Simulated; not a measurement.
A set of 12 reactions (ligand exchange), with CCSD(T)/CBS values in kJ/mol:

```tsv
reaction	ΔE
`BC(=C)[O][GeH3]` + `OC(F)(F)F` → `FC(F)(F)[O][GeH3]` + `BC(=C)O`	-14.8
`BC1[SiH2][SiH2]1` + `C=CCN` → `BNCC=C` + `C1[SiH2][SiH2]1`	-103.0
`CC[SiH2]P` + `O[SiH3]` → `CC[SiH2]O[SiH3]` + PH₃	-90.3
`BN=CO` + HI → `BI` + `N=CO`	28.1
`F[SiH2]C[SiH](F)F` + `N[SiH](F)F` → `F[SiH2]N[SiH](F)F` + `C[SiH](F)F`	-67.2
`O/C(Cl)=C/[SiH3]` + `OP[SiH3]` → `OP([SiH3])[SiH3]` + `C=C(O)Cl`	-5.2
`O[SiH](O)C[SiH2]Cl` + `O[SiH](O)F` → `O[SiH](O)O[SiH](O)F` + `C[SiH2]Cl`	-117.6
`N[CH]([SiH3])[ZnH]` + `C[SiH2]O` → `C[SiH2][O][ZnH]` + `NC[SiH3]`	-106.9
`C[SiH](F)CS` + `BO` → `BO[SiH](C)F` + CH₃SH	-102.9
`CC[SiH2]P` + `[SeH][SiH2][SeH]` → `P[Se][SiH2][SeH]` + `CC[SiH3]`	4.1
`C=N[SiH2]N[SiH3]` + `[CH3][Al]([OH])[OH]` → `[CH3][Al]([OH])[O][SiH3]` + `C=N[SiH2]N`	-55.8
`O[SiH](F)[SiH2]Br` + H₂S → `O[SiH](F)[SiH2]S` + HBr	35.9
```

Isolated molecules relaxed with PBE0-D4/def2-TZVP; ΔE leaves out vibrations. CCSD(T)/CBS is the MP2 limit (def2-TZVPP, def2-QZVPP) plus CCSD(T) − MP2 in def2-TZVPP, frozen cores. This one scheme is used for every species. Functionals use def2-TZVPP. B3LYP here is the variant with VWN-RPA as its local correlation; programs differ in this. def2 core potentials past Kr. For Br, Ge, I, Se outer-core shells are correlated without core-valence functions, which leaves a few kJ/mol of doubt a bond. Scalar relativity is left out up to krypton. One conformer a species, not always the lowest.

Q: Give the mean, mean absolute and largest difference (level minus CCSD(T)/CBS, kJ/mol) for: r2SCAN-D4, PBE0-D4, B3LYP-D4, ωB97M-V, B2PLYP, r2SCAN, PBE0, HF/def2-TZVPP, MP2/def2-TZVPP, SCS-MP2/def2-TZVPP, CCSD/def2-TZVPP, MP2/def2-QZVPP, HF/CBS(def2), CCSD/CBS(def2). (An estimate is asked.)

A: The calculation gave: 
```tsv
level	mean	mean absolute	largest
r2SCAN-D4	1.5	3.6	14.1
PBE0-D4	4.3	6.2	12.9
B3LYP-D4	-0.4	4.1	18.9
ωB97M-V	1.1	2.7	11.1
B2PLYP	-2.3	4.5	10.6
r2SCAN	1.2	3.6	13.8
PBE0	3.2	5.3	13.8
HF/def2-TZVPP	-12.0	14.4	-27.0
MP2/def2-TZVPP	0.1	1.4	3.8
SCS-MP2/def2-TZVPP	-2.5	3.6	-8.2
CCSD/def2-TZVPP	-2.0	3.0	-6.3
MP2/def2-QZVPP	-0.1	1.4	-3.6
HF/CBS(def2)	-13.1	15.7	-30.9
CCSD/CBS(def2)	-1.7	2.2	-4.6
```

The largest T1 diagnostic in the set is 0.015, for `BN=CO` (customary mark 0.02).

CCSD(T)/CBS is a level of theory with its own doubt, and the functionals carry their triple-zeta basis error, so these figures describe this set and don't rank the functionals.

Wall times of runs on species here (2 to 15 atoms): PBE0-D4/def2-TZVPP single point (47 runs), 0.25 to 19 s each on 2 to 4 threads, plus one NVIDIA H100 GPU for 3 of the runs; B97M-V/def2-TZVPP single point (37 runs), 0.55 to 33 s each on 2 to 4 threads; MP2/def2-QZVPP single point (34 runs), 3.6 to 74 s each on 2 to 4 threads, plus one NVIDIA H100 GPU for 3 of the runs; PBE0-D4/def2-TZVP vibrational analysis (37 runs), 2.9 s to 7.7 min each on 2 to 4 threads, plus one NVIDIA H100 GPU for one of the runs. They ran on various AMD EPYC, Arm Neoverse and Intel Xeon processors (where recorded). Some hosts and some GPUs were shared, so the times are rough. The program was a development build.
